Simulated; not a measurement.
Results of the Gaussian-basis code of the program.

A structure relaxed at PBE0-D4/def2-TZVP, charge 0, multiplicity 1:

```json
{"atom": "C1", "x (Å)": "2.011", "y (Å)": "-0.178", "z (Å)": "0.545"}
{"atom": "Si2", "x (Å)": "0.523", "y (Å)": "0.854", "z (Å)": "0.129"}
{"atom": "C3", "x (Å)": "-0.907", "y (Å)": "-0.272", "z (Å)": "-0.419"}
{"atom": "N4", "x (Å)": "-0.555", "y (Å)": "-1.329", "z (Å)": "-1.044"}
{"atom": "N5", "x (Å)": "-2.188", "y (Å)": "0.150", "z (Å)": "-0.185"}
{"atom": "H6", "x (Å)": "2.886", "y (Å)": "0.446", "z (Å)": "0.742"}
{"atom": "H7", "x (Å)": "1.819", "y (Å)": "-0.796", "z (Å)": "1.424"}
{"atom": "H8", "x (Å)": "2.226", "y (Å)": "-0.841", "z (Å)": "-0.294"}
{"atom": "H9", "x (Å)": "0.801", "y (Å)": "1.810", "z (Å)": "-0.976"}
{"atom": "H10", "x (Å)": "0.053", "y (Å)": "1.657", "z (Å)": "1.299"}
{"atom": "H11", "x (Å)": "-1.357", "y (Å)": "-1.886", "z (Å)": "-1.352"}
{"atom": "H12", "x (Å)": "-2.353", "y (Å)": "0.859", "z (Å)": "0.507"}
{"atom": "H13", "x (Å)": "-2.957", "y (Å)": "-0.473", "z (Å)": "-0.377"}
```

Give its formula and SMILES.

C2H8N2Si, `C[SiH2]C(=N)N`.

Point group (tolerance 0.08 Å, 0.16 Å for H)?

C1.

Summarise the bond lengths by kind.

2 × C–Si 1.858 to 1.901 Å; 3 × C–H 1.092 Å; 2 × H–Si 1.488 to 1.495 Å; 2 × C–N 1.278 to 1.368 Å; 3 × H–N 1.005 to 1.024 Å.

Wall-clock time of a run on this molecule (13 atoms): PBE0-D4/def2-TZVP relaxation, 44 s. It ran on 4 threads of Arm Neoverse V1. The host was shared with other jobs. The program was a development build.
